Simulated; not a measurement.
Relaxations of different proposals for one formula. C4H11Ge, drawn as CC(C)[CH][GeH3]. Multiplicity 2 throughout.

Start A:

```xyz
16

C     -0.6444    -1.3780    -1.0502
C      0.1065    -0.9074     0.2178
C     -0.8775    -0.2801     1.2167
C      1.1636     0.0738    -0.1296
Ge     0.9093     1.9612    -0.2091
H     -1.7142    -1.2109    -0.9501
H     -0.2968    -0.8385    -1.9279
H     -0.4784    -2.4371    -1.2207
H      0.5704    -1.7729     0.7025
H     -0.8627    -0.8303     2.1554
H     -1.8893    -0.3087     0.8161
H     -0.6086     0.7547     1.4104
H      2.1325    -0.3483    -0.3589
H      1.9457     2.6014    -1.0737
H      0.9950     2.6282     1.1359
H     -0.4510     2.2925    -0.7348
```
Charge 0, spin multiplicity 2.

Calculation: B3LYP (VWN5)/def2-TZVP, unrestricted.

|  | start | first stationary point | final structure | point group; torsions C1-C2-C4-Ge5, C1-C2-C3-H10 (°) | ΔE (kcal/mol) |
|---|---|---|---|---|---|
| A | torsions set: C1-C2-C4-Ge5 = 90 deg, C1-C2-C3-H10 = 120 deg | minimum | same bonds | C1; 150, 57 | 0.6 |
| B | torsions set: C1-C2-C4-Ge5 = 120 deg, C1-C2-C3-H10 = 120 deg | minimum | same bonds | C1; 151, 57 | 0.6 |
| C | torsions set: C1-C2-C4-Ge5 = 0 deg, C1-C2-C3-H10 = 0 deg | minimum | same bonds | C1; -24, -63 | 0.6 |
| D | torsions set: C1-C2-C4-Ge5 = 180 deg, C1-C2-C3-H10 = 120 deg | very flat minimum | same bonds | Cs; -120, 178 | 0.0 |
| E | reference geometry (rough xTB geometry) | very flat minimum | same bonds | C1; -114, -62 | 0.0 |
| F | torsions set: C1-C2-C4-Ge5 = 60 deg, C1-C2-C3-H10 = 180 deg | minimum | same bonds | C1; 151, 176 | 0.6 |

ΔE is the electronic energy of the final structure above the lowest one found. Bonds are judged by distance (1.2 times the sum of covalent radii, 1.32 for bridging hydrogen, 1.5 where pieces are held stiffly; atoms across a flat four-ring of two O, N, S or halogen bridges, and doubly bridged s-block atoms, are not joined). These are local relaxations, not a global search.
